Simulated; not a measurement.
Values are calculated unless marked as measured or tabulated.
Species: Er III. Configuration: [Xe] 4f10 5f2 (not the ground configuration).

Level of theory: scalar-relativistic Kohn-Sham, RPBE, spin-polarised, spherical densities, point nucleus; open shells are filled with parallel spins first (spin-orbit coupling, left out, can overturn this in heavy ions) (a radial shooting solver on a logarithmic mesh with Libxc functionals).

Energy parts (eV):
part                      energy
total                 -356048.14
kinetic                386090.81
electron-nucleus      -871250.68
Hartree                136638.18
exchange-correlation    -7526.45

Orbitals (lengths in bohr, moments of r in powers of bohr; r(90%) holds 90 % of the orbital's charge):
1s up: occ. 1; eigenvalue (eV) -57420.17; <1/r> 77.59; r(90%) 0.0369
1s down: occ. 1; eigenvalue (eV) -57420.17; <1/r> 77.59; r(90%) 0.0369
2s up: occ. 1; eigenvalue (eV) -9681.443; <1/r> 18.06; r(90%) 0.134
2s down: occ. 1; eigenvalue (eV) -9681.401; <1/r> 18.06; r(90%) 0.134
2p up: occ. 3; eigenvalue (eV) -8566.033; <1/r> 16.67; r(90%) 0.125
2p down: occ. 3; eigenvalue (eV) -8566.003; <1/r> 16.67; r(90%) 0.125
3s up: occ. 1; eigenvalue (eV) -2204.153; <1/r> 6.657; r(90%) 0.330
3s down: occ. 1; eigenvalue (eV) -2202.269; <1/r> 6.661; r(90%) 0.330
3p up: occ. 3; eigenvalue (eV) -1864.963; <1/r> 6.217; r(90%) 0.336
3p down: occ. 3; eigenvalue (eV) -1863.078; <1/r> 6.222; r(90%) 0.336
3d up: occ. 5; eigenvalue (eV) -1440.679; <1/r> 5.893; r(90%) 0.317
3d down: occ. 5; eigenvalue (eV) -1439.249; <1/r> 5.897; r(90%) 0.317
4s up: occ. 1; eigenvalue (eV) -470.5644; <1/r> 2.818; r(90%) 0.728
4s down: occ. 1; eigenvalue (eV) -466.6462; <1/r> 2.816; r(90%) 0.728
4p up: occ. 3; eigenvalue (eV) -358.7191; <1/r> 2.580; r(90%) 0.781
4p down: occ. 3; eigenvalue (eV) -354.8697; <1/r> 2.578; r(90%) 0.781
4d up: occ. 5; eigenvalue (eV) -208.9589; <1/r> 2.286; r(90%) 0.869
4d down: occ. 5; eigenvalue (eV) -205.1723; <1/r> 2.283; r(90%) 0.871
4f up: occ. 7; eigenvalue (eV) -44.5428; <1/r> 1.768; r(90%) 1.21
4f down: occ. 3; eigenvalue (eV) -41.0503; <1/r> 1.749; r(90%) 1.24
5s up: occ. 1; eigenvalue (eV) -87.0195; <1/r> 1.108; r(90%) 1.72
5s down: occ. 1; eigenvalue (eV) -85.2348; <1/r> 1.097; r(90%) 1.73
5p up: occ. 3; eigenvalue (eV) -59.0383; <1/r> 0.9481; r(90%) 2.00
5p down: occ. 3; eigenvalue (eV) -57.7015; <1/r> 0.9371; r(90%) 2.02
5f up: occ. 2; eigenvalue (eV) -7.7604; <1/r> 0.2539; r(90%) 6.86

The highest occupied level is 5f up at -7.760 eV. The density falls to 0.001 e/bohr^3 at r = 5.49 bohr. Spin moment in Bohr magnetons: 6.

Time and hardware: the calculation behind this took 0.33 s of wall time on one thread (processor not recorded).
